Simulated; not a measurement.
Name a neutral molecule of Al, C, O, Se and H with size of the dipole moment (B3LYP/def2-TZVPP) between 0.60 and 0.90 D and size of the dipole moment (PBE/def2-TZVPP) between 0.65 and 0.95 D (PBE0-D4/def2-TZVP geometry).

`[OH][AlH][CH2][SeH]` (0.79 D, 0.76 D). Other molecules can fit too; these were computed, each in one conformer that needn't be the lowest.

B3LYP here is the variant with VWN-RPA as its local correlation; programs differ in this.

Wall-clock time of a run on this molecule: PBE0-D4/def2-TZVP vibrational analysis, 2 min. It ran on 4 threads (processor not recorded). Development build of the program.
